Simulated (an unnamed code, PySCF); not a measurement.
Base molecule (SMILES): O=CO. Structures are relaxed separately at B3LYP-D3(BJ)/def2-TZVP in the unnamed code, one conformer each, not searched for the lowest. Correlated levels leave the core frozen unless marked. UHF or UKS for open shells. No spin-orbit coupling. Non-relativistic. Basis-set limits of correlation are two-point, X^-3; Hartree-Fock from the larger set. [CCSD(T)-MP2]/basis is that difference in the basis named. Rows marked 298 K are enthalpies with B3LYP-D3(BJ) harmonic zero-point and thermal terms from PySCF.

Levels, all with the unnamed code: PBE/def2-TZVPD, and a column headed coupled cluster (CCSD(T) or an MP2 limit with a CCSD(T) correction), which has limits of its own: C-O bond dissociation enthalpy, 298 K at RI-MP2/CBS(cc-pVTZ,cc-pVQZ)+[CCSD(T)-MP2]/cc-pVTZ.

```csv
property of the base,coupled cluster,PBE
"C-O bond dissociation enthalpy, 298 K (to [OH] (HO) + [CH]=O) (kcal/mol)",110.0,111.3
```

What happens with H on C replaced by CH3, giving CC(=O)O? Give the coupled-cluster values, and the shifts at both levels.

C-O bond dissociation enthalpy, 298 K (to C[C]=O + [OH] (HO)) 110.2 kcal/mol (+0.2; PBE -1.7).

What happens with H on C replaced by OH, giving O=C(O)O? Give the coupled-cluster values, and the shifts at both levels.

C-O bond dissociation enthalpy, 298 K (to [OH] (HO) + O=[C]O) 113.8 kcal/mol (+3.8; PBE +0.3).
